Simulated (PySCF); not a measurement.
# At (astatine, neutral) across methods

[Xe] 4f14 5d10 6s2 6p5, 2P determinant. All numbers are calculated (PySCF 2.14, scalar relativity by spin-free X2C-1e, in x2c-QZVPPall (16s10p9d6f1g, 142 functions)).

```csv
method,E (hartree),mean ε 6s β (eV),mean ε 6p α (eV),mean ε 6p β (eV),Σ⟨r²⟩ (bohr²),⟨S²⟩
UHF,-22867.46605,-24.417,-10.777,-9.784,76.51,0.759
r2SCAN,-22873.85,-19.277,-7.340,-6.602,75.97,0.755
PBE0,-22873.65,-20.533,-8.129,-7.430,76.02,0.754
PBE,-22873.99,-18.874,-6.980,-6.354,76.42,0.753
LDA,-22860.49,-19.225,-7.119,-6.536,76.22,0.751
```

Spin-orbit coupling, absent here, splits the open shell strongly.
